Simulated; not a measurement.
Reactions of C$_{2}$H$_{3}$BrO (`O=CCBr`).

Calculated with an electronic-structure code (gas phase, PBE0-D4/def2-TZVP geometries, no zero-point term in ΔE). CCSD(T)/CBS is the MP2 limit (def2-TZVPP, def2-QZVPP) plus CCSD(T) − MP2 in def2-TZVPP, frozen cores. This one scheme is used for every species. DFT in def2-TZVPP. For Br outer-core shells are correlated without core-valence functions, which leaves a few kJ/mol of doubt a bond. Scalar relativity is left out up to krypton. Each species was taken in one conformer, which may not be the lowest. Close contacts that the SMILES don't draw, and that count in the energies: Br···B 2.32 Å in `BCBr`.

| reaction | PBE0-D4 (kJ/mol) | CCSD/CBS(def2) (kJ/mol) | r2SCAN-D4 (kJ/mol) | HF/CBS(def2) (kJ/mol) | CCSD(T)/CBS(def2) (kJ/mol) |
| --- | --- | --- | --- | --- | --- |
| `O=CCBr` + `C[SiH](F)F` → `C[Si](F)(F)C=O` + `CBr` | 7 | 7 | 8 | 10 | 7 |
| `O=CCBr` + BH₃ → `BCBr` + `C=O` | -42 | -35 | -41 | -14 | -39 |
| `O=CCBr` + `C[SiH3]` → `[SiH3]CCBr` + `C=O` | 34 | 29 | 37 | 34 | 29 |
| `O=CCBr` + H₂ → `CC=O` + HBr | -85 | -87 | -83 | -104 | -82 |
| `O=CCBr` + `COCCO` → `COCCOC=O` + `CBr` | -58 | -48 | -64 | -53 | -50 |

Largest T1 diagnostic: 0.015, for `C=O`.

Wall times of runs on species here: PBE0-D4/def2-TZVP vibrational analysis (11 runs), 0.15 s to 2.2 min each. They ran on 2 to 4 threads of various AMD EPYC, Arm Neoverse and Intel Xeon processors (where recorded). Some shared hosts; development build.
